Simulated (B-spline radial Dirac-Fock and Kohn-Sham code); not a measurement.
Auger decay of the N5 hole in Db²⁺

System: Db²⁺, configuration [Rn] 5f14 6d2 7s1 (predicted ground configuration).

Input file task.json (cfg lists n, l and occupation; rrms is the nuclear radius in fm):

```json
{"items": [{
  "Z": 105,
  "q": 2,
  "cfg": [[1, 0, 2], [2, 0, 2], [2, 1, 6], [3, 0, 2], [3, 1, 6], [3, 2, 10], [4, 0, 2], [4, 1, 6], [4, 2, 10], [4, 3, 14], [5, 0, 2], [5, 1, 6], [5, 2, 10], [5, 3, 14], [6, 0, 2], [6, 1, 6], [6, 2, 2], [7, 0, 1]],
  "A": 268,
  "rrms": 5.9599,
  "do": ["binding", "quiet", "decay"],
  "holes": ["K", "L1", "L2", "L3", "M1", "M2", "M3", "M4", "M5", "N1", "N2", "N3", "N4", "N5", "N6", "N7"]
}]}
```

Command: `python xray_run.py task.json out`

Model: independent-particle radiative and Coulomb Auger rates from relativistic LDA hole-state orbitals, with Dirac-Fock energies. Program: a radial atomic solver. Kinetic energies are configuration averages from the vacuum level; the two-hole energies are estimated from single-hole states.

```csv
transition,kinetic energy (eV),width (meV),share (%)
N5-N6O3,57.61,109,1.7
N5-N7O3,81.69,888,13.6
N5-O1O2,106.5,22.0,0.3
N5-N6O4,199.5,61.4,0.9
N5-N6O5,219.5,786,12.0
N5-N7O4,223.1,923,14.1
N5-O1O3,240.1,24.7,0.4
N5-N7O5,243.7,1550,23.7
N5-O2O3,333.4,26.2,0.4
N5-N7P1,–,201,3.1
N5-N7P2,380.9,183,2.8
N5-O1O5,398.9,100,1.5
N5-N7P3,406.6,130,2.0
N5-N7O6,407.6,126,1.9
N5-N7O7,411.4,188,2.9
N5-N7P5,442.9,22.9,0.3
N5-O2O5,493.7,99.8,1.5
N5-O1O6,561.6,31.8,0.5
N5-O1O7,565.1,49.4,0.8
N5-O3O5,629.3,125,1.9
N5-O4O5,768.0,131,2.0
N5-O5O5,788.3,144,2.2
N5-O5O6,950.6,127,1.9
N5-O5O7,955.3,151,2.3
```

A dash stands for an energy that rests on an unreliable hole state.

Coster-Kronig rates are the weakest part of this model and often come out 1.5 to 2.5 times too large. The listed channels hold 95 % of the non-radiative rate. Summed by principal shells, of 6.55 eV in all: NNO 71.3 %, NOO 17.7 %, NNP 9.3 %, NOP 1.4 %, NNQ 0.3 %.

Values without a named source are computed, but for edge energies of neutral atoms, which are taken from tables.
